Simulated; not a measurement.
A set of 12 reactions (redistribution), with CCSD(T)/CBS values in kJ/mol:

```tsv
reaction	ΔE
`[NH2][Al]([Cl])[Br]` + `C[NH][Al]([F])[Cl]` → `[NH2][Al]([Cl])[Cl]` + `C[NH][Al]([F])[Br]`	0.2
`[CH3][In]([SiH3])[Cl]` + `N[Si](O)(F)Cl` → `[CH3][In]([OH])[Cl]` + `N[Si](F)([SiH3])Cl`	127.4
`[F][InH][SiH3]` + `S[SiH](S)S` → `[SiH3][InH2]` + `F[Si](S)(S)S`	-54.5
`C[Se][Hf]([OH])([F])[F]` + `CO[SiH2]S` → `CO[SiH2][Se]C` + `[OH][Hf]([F])([F])[SH]`	-5.1
`[CH3][SnH]([CH3])[SiH3]` + `[BH2][SnH2][SiH3]` → `[BH2][SnH]([CH3])[SiH3]` + `[CH3][SnH2][SiH3]`	3.2
`[NH2][Ga]([F])[O][SiH3]` + `Cl[SiH]1BCO1` → `[NH2][Ga]([Cl])[O][SiH3]` + `F[SiH]1BCO1`	-76.3
`[SiH3][SnH3]` + `[CH3][GaH][N]=C=O` → `O=C=[N][SnH3]` + `[CH3][GaH][SiH3]`	65.0
`FCO[SiH2]BCl` + `CB(O)[SiH3]` → `O[SiH2]OCF` + `CB([SiH3])BCl`	12.5
`[CH3][SnH]([CH3])[SiH3]` + `[NH2][Ge][OH]` → `[CH3][SnH2][CH3]` + `[NH2][Ge][O][SiH3]`	-76.0
`O[Si](F)(F)F` + `C[CH2][AlH][AlH2]` → `CC[Si](F)(F)F` + `[OH][AlH][AlH2]`	-52.4
`[O]=[Mo](=[O])([OH])[OH]` + `BC(C)(C)Cl` → `[O]=[Mo](=[O])([OH])[Cl]` + `BC(C)(C)O`	-4.7
`[F][GeH2][SH]` + `O[SiH2][SiH2]CCl` → `[F][GeH]([SH])[Cl]` + `C[SiH2][SiH2]O`	-150.0
```

Gas-phase electronic energies from the program, PBE0-D4/def2-TZVP geometries. CCSD(T)/CBS is the MP2 limit (def2-TZVPP, def2-QZVPP) plus CCSD(T) − MP2 in def2-TZVPP, frozen cores. This one scheme is used for every species. DFT in def2-TZVPP. B3LYP here is the variant with VWN-RPA as its local correlation; programs differ in this. Elements past krypton have def2 core potentials. For Br, Ga, Ge, Hf, In, Mo, Se, Sn outer-core shells are correlated without core-valence functions, which leaves a few kJ/mol of doubt a bond. Scalar relativity is left out up to krypton. One conformer a species, not always the lowest. Close contacts that the SMILES don't draw, and that count in the energies: Cl···B 2.09 Å in `BC(C)(C)Cl`; O···B 1.66 Å in `BC(C)(C)O`.

Question: Give the mean, mean absolute and largest difference (level minus CCSD(T)/CBS, kJ/mol) for: PBE-D4, PBE0-D4, ωB97X-V, ωB97M-V, B2PLYP, PBE, r2SCAN, B3LYP, SCS-MP2/def2-TZVPP, CCSD/def2-TZVPP, HF/def2-QZVPP, SCS-MP2/def2-QZVPP, HF/CBS(def2), MP2/CBS(def2). (Best estimate.)

Answer: the program gave:
```json
{"level": "PBE-D4", "mean": "2.2", "mean absolute": "5.8", "largest": "19.1"}
{"level": "PBE0-D4", "mean": "1.4", "mean absolute": "3.1", "largest": "11.8"}
{"level": "ωB97X-V", "mean": "-0.6", "mean absolute": "2.0", "largest": "-4.1"}
{"level": "ωB97M-V", "mean": "-0.4", "mean absolute": "2.9", "largest": "-9.2"}
{"level": "B2PLYP", "mean": "-0.7", "mean absolute": "2.3", "largest": "-7.0"}
{"level": "PBE", "mean": "2.6", "mean absolute": "5.5", "largest": "18.3"}
{"level": "r2SCAN", "mean": "0.1", "mean absolute": "2.1", "largest": "-7.8"}
{"level": "B3LYP", "mean": "0.3", "mean absolute": "2.2", "largest": "-3.7"}
{"level": "SCS-MP2/def2-TZVPP", "mean": "-1.9", "mean absolute": "3.6", "largest": "-12.6"}
{"level": "CCSD/def2-TZVPP", "mean": "-0.7", "mean absolute": "2.9", "largest": "-9.8"}
{"level": "HF/def2-QZVPP", "mean": "-2.2", "mean absolute": "8.8", "largest": "-30.8"}
{"level": "SCS-MP2/def2-QZVPP", "mean": "-1.7", "mean absolute": "2.9", "largest": "-10.7"}
{"level": "HF/CBS(def2)", "mean": "-2.2", "mean absolute": "8.8", "largest": "-31.1"}
{"level": "MP2/CBS(def2)", "mean": "-1.1", "mean absolute": "3.1", "largest": "-10.6"}
```

The largest T1 diagnostic in the set is 0.025, for `[O]=[Mo](=[O])([OH])[OH]` (customary mark 0.02).

CCSD(T)/CBS is a level of theory with its own doubt, and the functionals carry their triple-zeta basis error, so these figures describe this set and don't rank the functionals.

Wall times of runs on species here (6 to 14 atoms): PBE-D4/def2-TZVPP single point (47 runs), 0.85 to 5.5 s each on 2 to 4 threads, plus one NVIDIA H100 GPU for 3 of the runs; B97M-V/def2-TZVPP single point (37 runs), 2.5 to 32 s each on 2 to 4 threads; wB97M-V/def2-TZVPP single point (47 runs), 2.9 to 28 s each on 2 to 4 threads, plus one NVIDIA H100 GPU for 3 of the runs; CCSD(T)/def2-QZVPP single point (2 runs), 10 to 14 s each on one NVIDIA H100 GPU, with 2 threads; PBE0-D4/def2-TZVP relaxation (47 runs), 6.5 s to 4.4 min each on 2 to 4 threads, plus one NVIDIA H100 GPU for 6 of the runs; PBE0-D4/def2-TZVP vibrational analysis (37 runs), 29 s to 4.2 min each on 2 to 4 threads, plus one NVIDIA H100 GPU for 2 of the runs. They ran on various AMD EPYC, Arm Neoverse and Intel Xeon processors (where recorded). Some hosts and some GPUs were shared, so the times are rough. The program was a development build.
